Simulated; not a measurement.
The same group exchange along the group B, Al, Ga, In.

Gas-phase electronic energies from the program, PBE0-D4/def2-TZVP geometries. CCSD(T)/CBS adds triple-zeta CCSD(T) − MP2 to the extrapolated MP2 energy (def2 sets, frozen cores). Functionals use def2-TZVPP. Elements past krypton have def2 core potentials. For Ga, In outer-core shells are correlated without core-valence functions, which leaves a few kJ/mol of doubt a bond. Scalar relativity is left out up to krypton. Each species was taken in one conformer, which may not be the lowest.

```tsv
reaction	CCSD(T)/CBS(def2) (eV)
`BOC=C` + `C#CCC[SiH3]` → `BC[SiH3]` + `C#CCOC=C`	1.61
`C=C[O][AlH2]` + `C#CCC[SiH3]` → `[AlH2][CH2][SiH3]` + `C#CCOC=C`	1.69
`C=C[O][GaH2]` + `C#CCC[SiH3]` → `[SiH3][CH2][GaH2]` + `C#CCOC=C`	1.08
`C=C[O][InH2]` + `C#CCC[SiH3]` → `[SiH3][CH2][InH2]` + `C#CCOC=C`	?
```

Question: Fill in the missing values. (Estimate.)

Answer: Computed: `C=C[O][InH2]` + `C#CCC[SiH3]` → `[SiH3][CH2][InH2]` + `C#CCOC=C`: +0.99 eV.

Largest T1 diagnostic: 0.017, for `C=C[O][InH2]`.

Wall-clock times of runs on species here: PBE0-D4/def2-TZVP vibrational analysis (9 runs), 33 s to 3.3 min each. They ran on 2 to 4 threads of various AMD EPYC, Arm Neoverse and Intel Xeon processors (where recorded), plus one NVIDIA H100 GPU for one of the runs. Some shared hosts and GPUs; development build.
